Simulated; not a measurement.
CH4FGaS, SMILES `[CH3][Ga]([F])[SH]`. Charge 0, multiplicity 1.

```xyz
8

C    -0.672    0.094    1.017
Ga    0.205    0.433   -0.688
F    -0.085    1.976   -1.480
S     1.562   -0.808   -1.880
H    -0.377    0.863    1.733
H    -0.411   -0.887    1.414
H    -1.753    0.152    0.883
H     1.531   -1.822   -0.999
```

Q: List the harmonic frequencies (cm⁻¹, unscaled) at PBE0-D4/def2-TZVP. (Estimate.)

A: the program gave: 23, 124, 156, 169, 281, 404, 591, 673, 702, 722, 769, 1230, 1445, 1446, 2711, 3065, 3152, 3169.

Q: Is this a minimum?

A: Yes, all 18 modes are real.

Q: Give the ideal-gas thermochemistry at 298.15 K and 1 bar (rigid rotor, harmonic oscillator; point group Cs, symmetry number 1).

A: Zero-point energy 124.6 kJ/mol; H(298) − E = 145.5 kJ/mol; entropy 360.2 J/(mol·K), of which translation 170.2, rotation 112.2, vibration 77.8; G(298) − E = 38.1 kJ/mol. Modes under 100 cm⁻¹ are hindered rotations or soft bends, so the harmonic entropy is rough.

Q: Rotational constants (cm⁻¹)?

A: 0.1874, 0.09169, 0.06228.

Wall-clock times of runs on this molecule (8 atoms): PBE0-D4/def2-TZVP relaxation, 90 s; PBE0-D4/def2-TZVP vibrational analysis, 93 s. They ran on 4 threads of Arm Neoverse V1 (where recorded). Some hosts were shared with other jobs. The program was a development build.
